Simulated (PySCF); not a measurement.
Molecule: SMILES [SiH3]CC=C1C=C1, C5H8Si.

Structure with atom numbers: `[SiH3:1][CH2:2][CH:3]=[C:4]1[CH:5]=[CH:6]1` (H(Xn): hydrogen on atom n).

Spin–spin couplings on one PBE0-D3(BJ)/def2-SVP geometry, PySCF 2.14.0 with density-fitted response routines, gas phase, non-relativistic, equivalent pairs averaged (spin–dipole term only in couplings to heteroatoms); isotopes 13C, 1H, 29Si; functional B3LYP.

Problem. How do the couplings (Hz) change with the basis set? Times are CPU seconds on shared hosts with different chips, so compare them loosely. Far from the basis limit: 6-31G*, pcJ-0, def2-TZVP, cc-pVTZ.

Solution. 
| basis set | functions | 1J(C6,H(C6)) | 1J(C5,H(C5)) | 1J(Si1,H(Si1)) | 1J(C3,H(C3)) | 1J(C2,H(C2)) | 1J(C3,C4) | 1J(Si1,C2) | core-s |
| --- | --- | --- | --- | --- | --- | --- | --- | --- | --- |
| 6-31G* | 104 | 214.1 | 213.9 | -172.7 | 170.4 | 141.3 | 118.0 | -62.8 | 23 |
| pcJ-0 | 106 | 219.1 | 218.7 | -201.3 | 152.7 | 113.7 | 87.1 | -41.7 | 18 |
| def2-TZVP | 240 | 225.8 | 225.8 | -159.8 | 162.6 | 123.6 | 114.4 | -46.8 | 51 |
| pcJ-1 | 246 | 237.7 | 237.7 | -203.5 | 169.8 | 131.4 | 114.0 | -52.8 | 45 |
| cc-pVTZ | 296 | 223.6 | 223.5 | -147.3 | 152.9 | 116.1 | 131.7 | -41.5 | 60 |

The Fermi-contact term samples the wavefunction at the nucleus, which is why sets with added tight s functions (names with J) are made for couplings.

Hardware for the timed runs behind this: one thread of various Arm Neoverse and Intel Xeon processors. The machines were shared with other jobs.
